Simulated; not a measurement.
`C[SiH2]N(C)C` + `C[SiH2]B(C)C` → `CN(C)[SiH](C)C` + `CB(C)[SiH3]`  (redistribution)

Computed with an electronic-structure code on PBE0-D4/def2-TZVP structures; ΔE is electronic, products minus reactants. CBS: MP2 limit from def2 TZ/QZ plus the TZ coupled-cluster correction, frozen cores. DFT in def2-TZVPP. B3LYP here is the variant with VWN-RPA as its local correlation; programs differ in this. Each species was taken in one conformer, which may not be the lowest.

```tsv
level	ΔE (kJ/mol)	difference from CCSD(T)/CBS
PBE-D4	-8.2	-0.6
r2SCAN-D4	-8.4	-0.8
PBE0-D4	-8.2	-0.6
B3LYP-D4	-8.4	-0.8
ωB97M-V	-8.4	-0.8
B2PLYP	-6.7	0.9
PBE	-6.5	1.1
SCS-MP2/def2-TZVPP	-6.8	0.8
CCSD/def2-TZVPP	-7.7	-0.1
CCSD(T)/def2-TZVPP	-8.1	-0.5
CCSD(T)/CBS	-7.6	0
```

Largest T1 diagnostic among the species: 0.011.

CCSD(T)/CBS has its own doubt, a few kJ/mol and more with outer-core shells, so smaller differences from it don't rank the levels.

Wall-clock times of runs on species here: PBE0-D4/def2-TZVP vibrational analysis (2 runs), 93 s to 1.8 min each. They ran on 2 to 4 threads of AMD EPYC 7R13 or Arm Neoverse V2, plus one NVIDIA H100 GPU for one of the runs. Shared hosts and GPUs; development build.
